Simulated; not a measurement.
Input (PBE0/6-31G*):

Input:
```yaml
crystal:
  periodic: [false, false, false]
  atoms:
    - {symbol: C, position_ang: [-1.59398935, -0.83370354, -0.37739831]}
    - {symbol: C, position_ang: [-0.49357677, 0.03545247, 0.22280101]}
    - {symbol: C, position_ang: [-0.43300848, 1.41495467, -0.41984486]}
    - {symbol: C, position_ang: [0.92145471, -0.64229115, 0.12666913]}
    - {symbol: O, position_ang: [1.91351845, 0.05959811, 0.64735560]}
    - {symbol: H, position_ang: [-2.59056419, -0.38824469, -0.27109940]}
    - {symbol: H, position_ang: [-1.61277672, -1.81976512, 0.09913087]}
    - {symbol: H, position_ang: [-1.41502128, -0.99000838, -1.44735582]}
    - {symbol: H, position_ang: [-0.68524904, 0.16559733, 1.29663985]}
    - {symbol: H, position_ang: [-0.31333031, 1.32081206, -1.50685646]}
    - {symbol: H, position_ang: [0.45001133, 1.92484359, -0.02852270]}
    - {symbol: H, position_ang: [-1.33069180, 2.01690359, -0.23010263]}
    - {symbol: H, position_ang: [0.75946903, -1.67348806, 0.58478160]}
    - {symbol: H, position_ang: [1.02472484, -0.87990980, -0.98882185]}
basis:
  gaussian:
    orbitals: 6-31G*
hamiltonian:
  xc: {name: PBE0}
total_charge: -1
```

End of the output:

```
WARN dft: RAYON_NUM_THREADS=12 ignored (pool sized by the plan → 12); use --threads N
Functional definition: PBE0
integrals: 0.05 GiB planned
991 factors; integrals over basis functions are off by at most 6.3e-4 eV
0.16 GiB of the device are held for the grids
0.42 GiB of device memory are held for the factors and their scratch space
mean field: 0.21 GiB planned
mean field evaluation 1: about -6329.1842 eV, gradient 4.3e1 eV
mean field evaluation 2: about -6322.2253 eV, gradient 7.3e1 eV
mean field evaluation 4: about -6333.1533 eV, gradient 2.9e0 eV
mean field evaluation 8: about -6333.5339 eV, gradient 3.8e-1 eV
mean field evaluation 16: about -6333.5343 eV, gradient 6.1e-5 eV
mean field -6333.53426170 eV, -232.7530910939 hartree, gradient 3.0e-5 eV, S^2 0.000000; 0 other end points of the search recorded, 0 dependent functions left out
reference -6333.53428024 eV, -232.7530917751 hartree; 21, 21 occupied and 72, 72 virtual orbitals, 991 factors
Total energy: -6333.53428024 eV, -232.7530917751 hartree
```
